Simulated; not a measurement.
Computed with an electronic-structure code on PBE0-D4/def2-TZVP structures; ΔE is electronic, products minus reactants. CCSD(T)/CBS is the MP2 limit (def2-TZVPP, def2-QZVPP) plus CCSD(T) − MP2 in def2-TZVPP, frozen cores. Functionals use def2-TZVPP. HSE06 is defined as in plane-wave codes. For Se outer-core shells are correlated without core-valence functions, which leaves a few kJ/mol of doubt a bond. Scalar relativity is left out up to krypton. One conformer a species, not always the lowest.

Consider the redistribution: `O[SiH]1C[Se]1` + `N=C(Cl)BN` → `Cl[SiH]1C[Se]1` + `N=C(O)BN`.

`O[SiH]1C[Se]1`:

```xyz
8

O     0.913    1.579   -0.089
Si   -0.086    0.351   -0.492
C     0.022   -1.145    0.540
Se   -1.794   -0.249    0.791
H     0.685    2.468   -0.364
H    -0.267    0.250   -1.955
H     0.605   -1.117    1.455
H    -0.078   -2.138    0.114
```

`N=C(Cl)BN`:

Cartesian coordinates in Å:
```
N 1.970 -0.413 -0.603
C 0.726 -0.324 -0.517
Cl -0.347 -1.030 -1.782
B -0.018 0.397 0.677
N -1.394 0.452 0.701
H 2.297 -0.908 -1.431
H 0.641 0.884 1.542
H -1.961 0.043 -0.026
H -1.913 0.898 1.438
```

`Cl[SiH]1C[Se]1`:

```xyz
7

Cl   -0.808    1.946   -1.391
Si    0.096    0.846    0.067
C     0.087   -0.976   -0.079
Se   -1.097   -0.373    1.466
H     1.288    1.571    0.542
H    -0.495   -1.445   -0.865
H     0.929   -1.569    0.261
```

`N=C(O)BN`:

```xyz
10

N    -1.067   -1.671    0.479
C    -0.601   -0.601   -0.018
O    -1.250   -0.039   -1.065
B     0.688    0.187    0.447
N     1.043    1.341   -0.221
H    -0.485   -1.980    1.252
H    -2.012   -0.607   -1.254
H     1.338   -0.219    1.364
H     1.846    1.899    0.012
H     0.500    1.689   -0.995
```

```tsv
level	ΔE (eV)
revPBE-D4	-0.25
B97M-V	-0.26
HSE06-D4	-0.33
BHLYP-D4	-0.29
PBE	-0.28
revPBE	-0.27
BLYP	-0.18
SCS-MP2/def2-TZVPP	-0.23
```

Problem. What does CCSD(T)/CBS give? (Best estimate.)

Solution. Computed: -0.24 eV. The listed levels differ from it by -0.01, -0.02, -0.09, -0.05, -0.04, -0.03, 0.06, 0.01 eV.

Largest T1 diagnostic among the species: 0.014.

Leaving LDA and LC-ωPBE aside and taking each functional with its dispersion term where it has one, the values, not all of them listed here, spread over 0.16 eV, from PBE0-D4 to BLYP-D4. LDA lies −0.05 eV from PBE without D4. From BLYP to BHLYP (50 % exact exchange), in def2-TZVPP and without D4, ΔE moves by −0.11 eV.

CCSD(T)/CBS has its own doubt, a few kJ/mol and more with outer-core shells, so smaller differences from it don't rank the levels.

Wall-clock times of runs on species here (7 to 10 atoms): revPBE-D4/def2-TZVPP single point (4 runs), 1.6 to 3.3 s each; PBE-D4/def2-TZVPP single point (4 runs), 1.9 to 4 s each; PBE0-D4/def2-TZVPP single point (4 runs), 2.5 to 6 s each; B97M-V/def2-TZVPP single point (4 runs), 7.5 to 16 s each; PBE0-D4/def2-TZVP relaxation (4 runs), 25 to 46 s each; PBE0-D4/def2-TZVP vibrational analysis (4 runs), 93 s to 3.2 min each. They ran on 2 to 4 threads of Arm Neoverse V1. The hosts were shared, so the times are rough. The program was a development build.
